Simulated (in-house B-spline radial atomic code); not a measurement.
Whole-atom quantities along the 102-electron series, configuration [Rn] 5f14 7s2. Computed with a radial B-spline atomic code at the basis-set limit: non-relativistic Hartree-Fock, average of the configuration, point nuclei.

This level leaves out relativity, spin-orbit splitting included, which matters for heavy ions.

```tsv
ion	Z	E/Z² (Eh)	Σ<r²> (bohr²)	n(0)/Z³ (bohr⁻³)	Lamb diamagnetic shielding (ppm)	repulsion over attraction
No	102	-3.1516	107.31	0.72417	13548.7	0.15768
Lr+	103	-3.1631	83.939	0.72442	13723.1	0.15717
Rf2+	104	-3.1745	71.794	0.72467	13896.8	0.15659
```

Cost: 3 timed runs behind this needed 0.11 to 0.18 s of wall time each, on one thread (processor not recorded).
